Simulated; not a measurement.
Rf98+, configuration [He] 2s2 2p2 (the NIST ground configuration).

Method: Dirac Kohn-Sham, PBE, spin-unpolarised, spherical densities, finite nucleus; open shells fill j = l - 1/2 first; Fermi nuclear charge, rms radius 5.95 fm (estimated from 0.836 A^(1/3) + 0.57 fm); computed with a radial shooting solver on a logarithmic mesh with Libxc functionals.

Energy parts (eV):
| part | energy |
|---|---|
| total | -528720.57 |
| kinetic | 815416.47 |
| electron-nucleus | -1356769.78 |
| Hartree | 17018.66 |
| exchange-correlation | -4385.93 |

Orbitals (lengths in bohr, moments of r in powers of bohr; <r^-3> diverges for s and p1/2):
[
 {"orbital": "1s1/2", "occ.": "2", "eigenvalue (eV)": "-170804.4", "<r^4>": "9.777e-08", "<r^-3>": "-"},
 {"orbital": "2s1/2", "occ.": "2", "eigenvalue (eV)": "-43075.84", "<r^4>": "0.00001114", "<r^-3>": "-"},
 {"orbital": "2p1/2", "occ.": "2", "eigenvalue (eV)": "-42575.81", "<r^4>": "5.895e-06", "<r^-3>": "-"},
 {"orbital": "2p3/2", "occ.": "0", "eigenvalue (eV)": "-34901.65", "<r^4>": "0.00001372", "<r^-3>": "60180"},
 {"orbital": "3s1/2", "occ.": "0", "eigenvalue (eV)": "-17914.00", "<r^4>": "0.0002938", "<r^-3>": "-"},
 {"orbital": "3p1/2", "occ.": "0", "eigenvalue (eV)": "-17757.36", "<r^4>": "0.0002271", "<r^-3>": "-"},
 {"orbital": "3p3/2", "occ.": "0", "eigenvalue (eV)": "-15517.25", "<r^4>": "0.0003943", "<r^-3>": "19860"}
]

The highest occupied level is 2p1/2 at -42576 eV. For comparison, the ionisation energy in NIST's Atomic Spectra Database is 42700 eV (theoretical). In exact Kohn-Sham theory the highest level is minus the ionisation energy, but local and semilocal functionals leave it too shallow, through self-interaction and a potential that decays too fast; potentials with the right tail come closer.

Beside tabulated values, note that spin-unpolarised runs miss the spin-polarisation part of the exchange energy of open shells.

The calculation behind this took 5.5 s (wall time) on one thread of Arm Neoverse N1. The host was shared with other jobs.
